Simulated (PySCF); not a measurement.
These compounds are isomers of formula C6H8O2Si.

A. SMILES C#CCC(=O)O[SiH2]C=C
B. SMILES C1(=O)C([SiH2]C)C(=O)C=C1
C. SMILES CC(=O)OC1=CC=C[SiH2]1
D. `CC(=O)C1=C[SiH2]C=CO1`

Spectrum 1. $^{1}$H NMR (400 MHz, computed): δ 7.38 (d, 1H), 6.82 (t, 1H), 5.23 (m, 1H), 5.01 (m, 2H), 2.35 (s, 3H). $^{13}$C{$^{1}$H} NMR (computed): δ 196.4 (C), 164.8 (C), 160.9 (CH), 108.2 (CH), 98.9 (CH), 28.9 (CH3).

Spectrum 2. $^{1}$H NMR (400 MHz, computed): δ 6.61 (m, 1H), 6.53 (m, 1H), 6.00 (m, 1H), 5.15 (d, 2H), 3.32 (d, 2H), 1.63 (t, 1H). $^{13}$C{$^{1}$H} NMR (computed): δ 174.1 (C), 143.1 (CH2), 140.9 (CH), 81.9 (C), 78.7 (CH), 30.3 (CH2).

Spectrum 3. $^{1}$H NMR (400 MHz, computed): δ 7.15 (m, 1H), 6.71 (d, 1H), 6.18 (m, 1H), 4.81 (m, 2H), 2.31 (s, 3H). $^{13}$C{$^{1}$H} NMR (computed): δ 178.3 (C), 159.8 (C), 148.2 (CH), 138.6 (CH), 129.1 (CH), 22.9 (CH3).

Spectrum 4. $^{1}$H NMR (400 MHz, computed): δ 7.14 (s, 2H), 4.15 (m, 2H), 2.69 (m, 1H), 0.46 (t, 3H). $^{13}$C{$^{1}$H} NMR (computed): δ 208.7 (C), 153.7 (CH), 50.9 (CH), -7.2 (CH3).

How the numbers were obtained: geometry from GFN2-xTB, shieldings: GIAO PBE0/pcSseg-1, in PySCF 2.14.0 with density-fitted response routines (non-relativistic, one conformer, averaged over atoms made equivalent by symmetry, fast rotation or ring inversion, no solvent model).

Scale: TMS for $^{1}$H, $^{13}$C (reference shieldings calculated alike). Where no couplings were computed, multiplicities follow the n + 1 count of equivalent neighbours, and m marks all less simple cases (inequivalent or close neighbours, rings, F or P nearby). Shifts are as computed. Against solution values, carbons near 30 ppm lie about +3 ppm off and those near 130 ppm about +5 ppm. Of 1211 compounds with measured shifts, 218 miss one by over three times the rms of a fit or turn the order of signals round; such compounds aren't used in these exercises.

Problem. Which spectrum belongs to which compound?

Solution. 1–D, 2–A, 3–C, 4–B.

- Spectrum 1 (D): 6 $^{13}$C signals; δC 196.4 is a ketone carbonyl carbon; δC 164.8 is an alkene carbon bearing oxygen.
- Spectrum 2 (A): 6 $^{13}$C signals; δC 143.1 is a terminal =CH2 carbon; δC 140.9 is an alkene CH.
- Spectrum 3 (C): 6 $^{13}$C signals; δC 178.3 is an ester carbonyl carbon; δC 159.8 is an alkene carbon bearing oxygen.
- Spectrum 4 (B): 4 $^{13}$C signals; δC 208.7 is a ketone carbonyl carbon; δC 153.7 is a β carbon of a C=C–C=O unit.

Run times: 4 timed runs behind this (PBE0/pcSseg-1 NMR shielding; inputs of 17 atoms) took 27 s to 2.6 min of wall time each, on one thread of various AMD EPYC and Intel Xeon processors (where recorded). Some hosts were shared, so the times are rough.
